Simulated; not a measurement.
Start from `C#C[SiH2]S[SiH3]` and change one atom or group to get `C#C[SiH2]C[SiH3]`.

PBE0-D4/def2-TZVP geometries, multiplicity 1. Each molecule was computed in one conformer, which needn't be the lowest.

```
                                        property  `C#C[SiH2]S[SiH3]`
           HOMO energy (ωB97M-V/def2-TZVPP) / eV               -9.72
           HOMO–LUMO gap (B3LYP/def2-TZVPP) / eV                6.40
               LUMO energy (PBE/def2-TZVPP) / eV               -1.64
size of the dipole moment (B3LYP/def2-TZVPP) / D                1.39
           LUMO energy (ωB97M-V/def2-TZVPP) / eV                1.16
              LUMO energy (PBE0/def2-TZVPP) / eV               -0.74
```

Problem. What does the change do to each property? (Best estimate.)

Solution. Computed: 
```json
{"property": "HOMO energy (ωB97M-V/def2-TZVPP) / eV", "`C#C[SiH2]C[SiH3]`": "-10.40", "shift": "-0.68"}
{"property": "HOMO–LUMO gap (B3LYP/def2-TZVPP) / eV", "`C#C[SiH2]C[SiH3]`": "7.49", "shift": "1.09"}
{"property": "LUMO energy (PBE/def2-TZVPP) / eV", "`C#C[SiH2]C[SiH3]`": "-1.15", "shift": "0.49"}
{"property": "size of the dipole moment (B3LYP/def2-TZVPP) / D", "`C#C[SiH2]C[SiH3]`": "1.11", "shift": "-0.28"}
{"property": "LUMO energy (ωB97M-V/def2-TZVPP) / eV", "`C#C[SiH2]C[SiH3]`": "1.56", "shift": "0.40"}
{"property": "LUMO energy (PBE0/def2-TZVPP) / eV", "`C#C[SiH2]C[SiH3]`": "-0.24", "shift": "0.50"}
```

With PBE0 the HOMO falls by 0.62 eV and the LUMO rises by 0.50 eV, so the gap widens by about 1.12 eV. PBE moves the HOMO by -0.60 eV and ωB97M-V by -0.68 eV. Dipoles are sizes alone; their direction can turn.

B3LYP here is the variant with VWN-RPA as its local correlation; programs differ in this.

Positive LUMOs are unbound, so they and the gaps depend on the basis.

Wall-clock times of runs on species here (11 to 13 atoms): PBE0-D4/def2-TZVPP single point (2 runs), 3.3 to 3.7 s each; wB97M-V/def2-TZVPP single point (2 runs), 12 to 15 s each; PBE0-D4/def2-TZVP relaxation (2 runs), 21 to 37 s each. They ran on 4 threads of Arm Neoverse V1 or Arm Neoverse V2. The hosts were shared, so the times are rough. The program was a development build.
